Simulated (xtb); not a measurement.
xtb input (GFN2-xTB):

```bash
xtb mol.xyz --gfn 2 --sp --chrg 1 --uhf 0
```
mol.xyz:
```
2

La    -0.00000000    -0.00000000    -0.23655829
O      0.00000000     0.00000000     1.68547780
```

Output:

```
-----------------------------------------------------------
     |                   =====================                   |
     |                           x T B                           |
     |                   =====================                   |
     |                         S. Grimme                         |
     |          Mulliken Center for Theoretical Chemistry        |
     |                    University of Bonn                     |
      -----------------------------------------------------------

   xtb is free software: you can redistribute it and/or modify it under
   the terms of the GNU Lesser General Public License as published by
   the Free Software Foundation, either version 3 of the License, or
   (at your option) any later version.

   xtb is distributed in the hope that it will be useful,
   but WITHOUT ANY WARRANTY; without even the implied warranty of
   MERCHANTABILITY or FITNESS FOR A PARTICULAR PURPOSE.  See the
   GNU Lesser General Public License for more details.

   Cite this work as:
   * C. Bannwarth, E. Caldeweyher, S. Ehlert, A. Hansen, P. Pracht,
     J. Seibert, S. Spicher, S. Grimme, WIREs Comput. Mol. Sci., 2020, 11,
     e01493. DOI: 10.1002/wcms.1493

   for GFN2-xTB:
   * C. Bannwarth, S. Ehlert and S. Grimme., J. Chem. Theory Comput., 2019,
     15, 1652-1671. DOI: 10.1021/acs.jctc.8b01176
   for GFN1-xTB:
   * S. Grimme, C. Bannwarth, P. Shushkov, J. Chem. Theory Comput., 2017,
     13, 1989-2009. DOI: 10.1021/acs.jctc.7b00118
   for GFN0-xTB:
   * P. Pracht, E. Caldeweyher, S. Ehlert, S. Grimme, ChemRxiv, 2019, preprint.
     DOI: 10.26434/chemrxiv.8326202.v1
   for GFN-FF:
   * S. Spicher and S. Grimme, Angew. Chem. Int. Ed., 2020, 59, 15665-15673.
     DOI: 10.1002/anie.202004239

   for ALPB and GBSA implicit solvation:
   * S. Ehlert, M. Stahn, S. Spicher, S. Grimme, J. Chem. Theory Comput.,
     2021, 17, 4250-4261. DOI: 10.1021/acs.jctc.1c00471

   for ddCOSMO and CPCM-X implicit solvation:
   * M. Stahn, S. Ehlert, S. Grimme, J. Phys. Chem. A,
     2023, XX, XXXX-XXXX. DOI: 10.1021/acs.jpca.3c04382

   for DFT-D4:
   * E. Caldeweyher, C. Bannwarth and S. Grimme, J. Chem. Phys., 2017,
     147, 034112. DOI: 10.1063/1.4993215
   * E. Caldeweyher, S. Ehlert, A. Hansen, H. Neugebauer, S. Spicher,
     C. Bannwarth and S. Grimme, J. Chem. Phys., 2019, 150, 154122.
     DOI: 10.1063/1.5090222
   * E. Caldeweyher, J.-M. Mewes, S. Ehlert and S. Grimme, Phys. Chem. Chem. Phys.
     2020, 22, 8499-8512. DOI: 10.1039/D0CP00502A

   for sTDA-xTB:
   * S. Grimme and C. Bannwarth, J. Chem. Phys., 2016, 145, 054103.
     DOI: 10.1063/1.4959605

   in the mass-spec context:
   * V. Asgeirsson, C. Bauer and S. Grimme, Chem. Sci., 2017, 8, 4879.
[...]
   *** convergence criteria satisfied after 46 iterations ***

         #    Occupation            Energy/Eh            Energy/eV
      -------------------------------------------------------------
         1        2.0000           -0.9917769             -26.9876
         2        2.0000           -0.8185930             -22.2750
         3        2.0000           -0.7564696             -20.5846
         4        2.0000           -0.7564696             -20.5846 (HOMO)
         5                         -0.7087876             -19.2871 (LUMO)
         6                         -0.6073904             -16.5279
         7                         -0.6073904             -16.5279
         8                         -0.6068408             -16.5130
         9                         -0.6068408             -16.5130
       ...                                ...                  ...
        13                         -0.1397522              -3.8028
      -------------------------------------------------------------
                  HL-Gap            0.0476820 Eh            1.2975 eV
             Fermi-level           -0.7323119 Eh          -19.9272 eV

 SCC (total)                   0 d,  0 h,  0 min,  0.007 sec
 SCC setup                      ...        0 min,  0.000 sec (  2.345%)
 Dispersion                     ...        0 min,  0.000 sec (  0.586%)
 classical contributions        ...        0 min,  0.000 sec (  0.812%)
 integral evaluation            ...        0 min,  0.001 sec (  8.566%)
 iterations                     ...        0 min,  0.005 sec ( 78.853%)
 molecular gradient             ...        0 min,  0.000 sec (  6.408%)
 printout                       ...        0 min,  0.000 sec (  2.129%)

         :::::::::::::::::::::::::::::::::::::::::::::::::::::
         ::                     SUMMARY                     ::
         :::::::::::::::::::::::::::::::::::::::::::::::::::::
         :: total energy              -4.651867603942 Eh    ::
         :: gradient norm              0.112541187212 Eh/a0 ::
         :: HOMO-LUMO gap              1.297493211841 eV    ::
         ::.................................................::
         :: SCC energy                -4.664731121434 Eh    ::
         :: -> isotropic ES            0.114451615508 Eh    ::
         :: -> anisotropic ES          0.008389002758 Eh    ::
         :: -> anisotropic XC         -0.021402080628 Eh    ::
         :: -> dispersion             -0.000799088233 Eh    ::
         :: repulsion energy           0.012863517492 Eh    ::
         :: add. restraining           0.000000000000 Eh    ::
         :: total charge               1.000000000010 e     ::
         :::::::::::::::::::::::::::::::::::::::::::::::::::::

           -------------------------------------------------
          |                Property Printout                |
           -------------------------------------------------

    * Orbital Energies and Occupations

         #    Occupation            Energy/Eh            Energy/eV
      -------------------------------------------------------------
         1        2.0000           -0.9917769             -26.9876
         2        2.0000           -0.8185930             -22.2750
         3        2.0000           -0.7564696             -20.5846
         4        2.0000           -0.7564696             -20.5846 (HOMO)
         5                         -0.7087876             -19.2871 (LUMO)
         6                         -0.6073904             -16.5279
         7                         -0.6073904             -16.5279
         8                         -0.6068408             -16.5130
         9                         -0.6068408             -16.5130
        10                         -0.5713784             -15.5480
        11                         -0.3116855              -8.4814
        12                         -0.3116855              -8.4814
        13                         -0.1397522              -3.8028
      -------------------------------------------------------------
                  HL-Gap            0.0476820 Eh            1.2975 eV
             Fermi-level           -0.7323119 Eh          -19.9272 eV

     #   Z          covCN         q      C6AA      α(0)
     1  57 La       0.676     1.031  3637.473   203.098
     2   8 O        0.676    -0.031    15.580     5.288

 Mol. C6AA /au·bohr⁶  :       4005.262473
 Mol. C8AA /au·bohr⁸  :     980276.078940
 Mol. α(0) /au        :        208.386169

Wiberg/Mayer (AO) data.
largest (>0.10) Wiberg bond orders for each atom

 ---------------------------------------------------------------------------
     #   Z sym  total        # sym  WBO       # sym  WBO       # sym  WBO
 ---------------------------------------------------------------------------
     1  57 La   1.547 --     2 O    1.547
     2   8 O    1.547 --     1 La   1.547
 ---------------------------------------------------------------------------

Topologies differ in total number of bonds
Writing topology from bond orders to xtbtopo.mol

molecular dipole:
                 x           y           z       tot (Debye)
 q only:        0.000       0.000      -0.559
   full:       -0.000       0.000      -1.523       3.871
molecular quadrupole (traceless):
                xx          xy          yy          xz          yz          zz
 q only:        0.054       0.000       0.054       0.000       0.000      -0.107
  q+dip:        1.420       0.000       1.420       0.000       0.000      -2.839
   full:        2.794       0.000       2.794       0.000      -0.000      -5.587

           -------------------------------------------------
          | TOTAL ENERGY               -4.651867603942 Eh   |
          | GRADIENT NORM               0.112541187212 Eh/α |
          | HOMO-LUMO GAP               1.297493211841 eV   |
           -------------------------------------------------

------------------------------------------------------------------------
------------------------------------------------------------------------
 total:
Note: The following floating-point exceptions are signalling: IEEE_DENORMAL
normal termination of xtb
 SCF:
```
